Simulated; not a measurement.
Reactions of C3H8GeO, SMILES `C[CH2][Ge][O]C`.

Computed with an electronic-structure code on PBE0-D4/def2-TZVP structures; ΔE is electronic, products minus reactants. CCSD(T)/CBS is the MP2 limit (def2-TZVPP, def2-QZVPP) plus CCSD(T) − MP2 in def2-TZVPP, frozen cores. This one scheme is used for every species. def2 core potentials past Kr. For Ge, Sb, Se outer-core shells are correlated without core-valence functions, which leaves a few kJ/mol of doubt a bond. Scalar relativity is left out up to krypton. Each species was taken in one conformer, which may not be the lowest.

(1) Order these by ΔE at CCSD(T)/CBS, lowest first. (Best estimate.)
A. `C[CH2][Ge][O]C` + `C[O][GeH]([OH])[O]C` → `C[CH2][GeH]` + `C[O][Ge]([OH])([O]C)[O]C`
B. `C[CH2][Ge][O]C` + `[F][SbH][SiH3]` → `C[CH2][Ge][F]` + `C[O][SbH][SiH3]`
C. `C[CH2][Ge][O]C` → `C[CH2][GeH]` + `C=O`
D. `C[CH2][Ge][O]C` + `[GeH3][SeH]` → `C[Se][GeH3]` + `C[CH2][Ge][OH]`
E. `C[CH2][Ge][O]C` + `[NH2][Al]1[CH2][O]1` → `C[CH2][Ge][NH2]` + `C[O][Al]1[CH2][O]1`
F. `C[CH2][Ge][O]C` + NH₃ → `C[O][Ge][NH2]` + `CC`
G. `C[CH2][Ge][O]C` → `C[O][GeH]` + `C=C`
H. `C[CH2][Ge][O]C` + `COC(=O)O` → `C[CH2][Ge][OH]` + `COC(=O)OC`

Largest T1 diagnostic: 0.016, for `C[O][GeH]`.

## Answers

(1) F (-0.91 eV), D (-0.48 eV), E (-0.21 eV), H (-0.08 eV), B (+0.10 eV), A (+0.66 eV), G (+1.46 eV), C (+2.18 eV).

Wall-clock times of runs on species here: PBE0-D4/def2-TZVP vibrational analysis (18 runs), 4 s to 2.7 min each. They ran on 2 to 4 threads of various AMD EPYC, Arm Neoverse and Intel Xeon processors (where recorded), plus one NVIDIA H100 GPU for one of the runs. Some shared hosts and GPUs; development build.
